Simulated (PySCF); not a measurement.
Finite-field polarisability of S⁺ (sulfur, charge +1)

[Ne] 3s2 3p3, high-spin 4S determinant. Computed with PySCF 2.14 in aug-cc-pVQZ-DK (7s6p4d3f2g, 84 functions), with scalar relativity by spin-free X2C-1e. Frozen: [Ne]. Energy changes in a uniform field (μhartree):

| axis | F (au) | HF | MP2 | CCSD | CCSD(T) |
| --- | --- | --- | --- | --- | --- |
| x | 0.0043 | -100.302 | -97.665 | -97.542 | -97.523 |
| x | 0.0086 | -401.297 | -390.759 | -390.265 | -390.190 |

(1) Derive α along x at CCSD(T) from the two fields.

(2) And the mean polarisability at each level?

Answers

(1) With ΔE = −αF²/2 − γF⁴/24, α = −(16 ΔE(F) − ΔE(2F))/(6F²) = 10.55 bohr³.

(2) HF 10.85, MP2 10.56, CCSD 10.55, CCSD(T) 10.55 bohr³.
